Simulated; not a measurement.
[closo-1-CB6 (H on C)]- (CH₇B₆⁻). The state is a singlet with charge -1. Geometry PBE-D4/def2-SVPD, basis def2-TZVPD.

```csv
run,HOMO (eV),LUMO (eV)
A,-2.35,3.38
B,-1.26,2.99
C,-1.20,2.91
D,-1.95,3.15
E,-1.43,3.62
F,-3.65,3.72
```

HSE06 is defined as in plane-wave codes, on full-range PBE exchange. Another isomer (singlet) lies 1.28 eV lower at PBE0-D4/def2-TZVPD; other spin states weren't run for this one.

**Question.** The runs used CAM-B3LYP, HSE06, PBE, PBE0, r2SCAN, revPBE. Estimate which is which.

**Answer.** A PBE0 (25 % exact exchange); B PBE (0 % exact exchange); C revPBE (0 % exact exchange); D HSE06 (range-separated); E r2SCAN (0 % exact exchange); F CAM-B3LYP (range-separated). Exact exchange lowers occupied and raises empty levels; among semilocal functionals meta-GGAs tend to open the gap a little, and such runs are hard to tell apart. The gap grows from 4.11 eV (revPBE) to 7.37 eV (CAM-B3LYP).

Time and hardware: 6 timed runs behind this (inputs of 14 atoms) took 3.4 to 6 s of wall time each (median 5.1 s), on 4 threads of Intel Xeon at 2.6 GHz. The hosts were shared with other jobs. The program was a development build.
